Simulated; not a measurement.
Values are calculated unless marked as measured or tabulated.
Dy+, configuration [Xe] 4f10 6s1 (the NIST ground configuration). Level of theory: scalar-relativistic Kohn-Sham, SOGGA, spin-polarised, spherical densities, finite nucleus; open shells are filled with parallel spins first (spin-orbit coupling, left out, can overturn this in heavy ions); Fermi nuclear charge, rms radius 5.2218 fm (a radial shooting solver on a logarithmic mesh with Libxc functionals).

Normalised radial functions P(r) = r R(r), r in bohr:

r	5s down	5p down	4f down
0.004117	0.1239	0.0113	0.0000
0.00558	0.1435	0.0187	0.0000
0.007562	0.1578	0.0306	0.0000
0.01025	0.1601	0.0490	0.0000
0.014	0.1399	0.0770	0.0001
0.01898	0.0878	0.1144	0.0004
0.02572	-0.0019	0.1590	0.0011
0.03513	-0.1222	0.2009	0.0034
0.04762	-0.2271	0.2134	0.0093
0.06453	-0.2487	0.1629	0.0244
0.08746	-0.1190	0.0246	0.0599
0.1195	0.1509	-0.1766	0.1375
0.1619	0.3599	-0.3055	0.2777
0.2195	0.2534	-0.2053	0.4943
0.2998	-0.2022	0.1467	0.7658
0.4063	-0.5413	0.4440	0.9911
0.5507	-0.2876	0.3288	1.0721
0.7463	0.4280	-0.2010	0.9754
1.02	0.9766	-0.7526	0.7590
1.382	0.9482	-0.9209	0.5257
1.873	0.5602	-0.7066	0.3254
2.559	0.1981	-0.3547	0.1762
3.467	0.0417	-0.1189	0.0861
4.699	0.0044	-0.0235	0.0347
6.369	0.0002	-0.0023	0.0104
8.701	0.0000	-0.0001	0.0020
11.79	0.0000	0.0000	0.0002

5s down: eigenvalue -54.284 eV, 4 radial nodes at r = 0.0256, 0.101, 0.265, 0.628 bohr, <r> = 1.31 bohr, 90 % of the charge inside 1.89 bohr. 5p down: eigenvalue -30.942 eV, 3 radial nodes at r = 0.0911, 0.267, 0.675 bohr, <r> = 1.55 bohr, 90 % of the charge inside 2.28 bohr. 4f down: eigenvalue -7.718 eV, 0 radial nodes, <r> = 0.898 bohr, 90 % of the charge inside 1.60 bohr.

Time and hardware: the calculation behind this took 0.4 s of wall time on one thread (processor not recorded).
